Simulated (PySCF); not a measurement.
Cost against size for one kind of job: PBE0-D3(BJ)/def2-SVP geometry optimisation, gas phase in PySCF; work: geometry optimisation from a GFN2-xTB start. Hardware: one thread of an Arm Neoverse V2, shared host. The host was shared with other jobs, so the times are rough.

```csv
species (SMILES),atoms,electrons,basis functions,SCF cycles,gradient evaluations,wall time
FP(F)(F)(F)F,6,60,88,68,12,?
C=CC(=C)[O][GeH3],14,72,142,55,8,?
C=C(C)[C+]1C=CCC1,19,58,167,34,5,?
C#Cc1[se]c(F)cc1C#N,12,94,168,48,6,95 s
CCCCCCCCC,29,74,226,24,4,2.0 min
```

Problem. Estimate the withheld figures.

Solution. `FP(F)(F)(F)F`: 26 s; `C=CC(=C)[O][GeH3]`: 60 s; `C=C(C)[C+]1C=CCC1`: 59 s.

Problem. With all rows, how does the wall time grow with the number of basis functions N?

Solution. A straight line through log(time) against log(N) has slope 1.6 between N = 88 and 226, and the rows scatter about it by a factor of about 1.2 (standard error of the fit). This is a fit to these rows, whose iteration counts differ, not the method's formal scaling.

Problem. Which species took longest, and how many times the shortest run?

Solution. `CCCCCCCCC`, at 2.0 min: about 4.6 times the shortest (26 s).
